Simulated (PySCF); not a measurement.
Compounds:
1. SMILES COC(=O)c1pcpc(C)p1, C6H7O2P3
2. SMILES C=C[C@@H]1OCO[C@H](F)O1, C5H7FO3
3. SMILES c1cc(Pc2ccoc2)co1, C8H7O2P
4. 2-ethoxypyrazine (CCOc1cnccn1, C6H8N2O)
5. hexafluorobenzene, C6F6
6. `Cc1[nH]cpc1C=O`, C5H6NOP

[PySCF: shieldings: GIAO PBE0/pcSseg-1; coordinates at the GFN2-xTB level; a single conformation; rapidly exchanging positions averaged; relativity neglected; gas phase]

Chemical shifts δ = σref − σ; 1H (σ = 31.72 ppm), 13C (σ = 186.93 ppm) against TMS, all at this level. Shifts are as computed. Against solution values, carbons near 30 ppm lie about +3 ppm off and those near 130 ppm about +5 ppm. Of 1211 compounds with measured shifts, 218 miss one by over three times the rms of a fit or turn the order of signals round; such compounds aren't used in these exercises. OH and NH positions are gas-phase values without hydrogen bonding to other molecules.

(1) Which show a 13C signal above 185 ppm?

(2) Which show a 13C signal between 160 and 185 ppm?

(3) Which show a 1H signal above 9 ppm from a carbon-bound hydrogen?

(4) Which give exactly 1 13C signal?

## Answers

(1) 1 (216.6, 192.9, 192.3: substituted aromatic carbon, aromatic CH); 6 (192.2: aldehyde carbonyl carbon).

(2) 1 (176.2: ester carbonyl carbon); 4 (167.0: aromatic carbon bearing oxygen).

(3) 1 (11.08: hydrogen on an aromatic CH); 6 (10.39: hydrogen on an aldehyde carbonyl carbon).

(4) 5 (δ 148.6).

Cost: 6 timed runs behind this (PBE0/pcSseg-1 NMR shielding; inputs of 12 to 18 atoms) needed 18 to 77 s of wall time each (median 35 s), on one thread of Arm Neoverse V1 or Arm Neoverse V2 (where recorded). Some hosts were shared, so the times are rough.
